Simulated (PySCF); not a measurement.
Q: What does the PBE0-D3(BJ)/def2-SVP structure of `CC(C)C(C)(C)[S-]` look like in three dimensions? (Charge -1.)

A: 
```xyz
20
C6H13S angstrom
C     -1.7256    0.9827    0.5748
C     -0.7676   -0.2030    0.5949
C     -1.0985   -1.1707   -0.5439
C      0.7264    0.2444    0.6688
C      1.1133    1.0961   -0.5462
C      1.6290   -0.9949    0.6946
S      1.0119    1.2003    2.2062
H     -1.3820    1.6957    1.3430
H     -2.7619    0.6654    0.7869
H     -1.7295    1.4851   -0.4088
H     -0.9284   -0.7267    1.5547
H     -2.1664   -1.4520   -0.5222
H     -0.9046   -0.7133   -1.5300
H     -0.5119   -2.1005   -0.4883
H      0.9761    0.5698   -1.5151
H      0.5330    2.0303   -0.5643
H      2.1719    1.3830   -0.4531
H      2.6612   -0.6723    0.8972
H      1.6180   -1.5741   -0.2521
H      1.3311   -1.6600    1.5215
```

Orientation and origin are arbitrary. Atoms count from 1 in this order. Of the pairs four or more bonds apart, S7···H8 is among the closest relative to their van der Waals radii: 2.59 Å, 86 % of the sum of Bondi's values. The 5 C–C bonds span 1.524 Å (C1–C2, drawn single) to 1.561 Å (C2–C4, drawn single), a spread of 0.037 Å.

Bonds between heavy atoms (Å): C1–C2 1.524, C2–C3 1.531, C2–C4 1.561, C4–C5 1.533, C4–C6 1.533, C4–S7 1.833.

The calculation used PySCF 2.14.0, PBE0-D3(BJ)/def2-SVP geometry optimisation, gas phase.

Point group: C1 (no symmetry element, even within 0.4 Å). Whether it is a minimum is left open (no frequencies). Torsions: C1–C2–C4–C5 -61°.

On one thread of an Arm Neoverse V2, on a shared host, this took 62 s wall. That covers the optimisation of the geometry.

One conformer stands for the species.
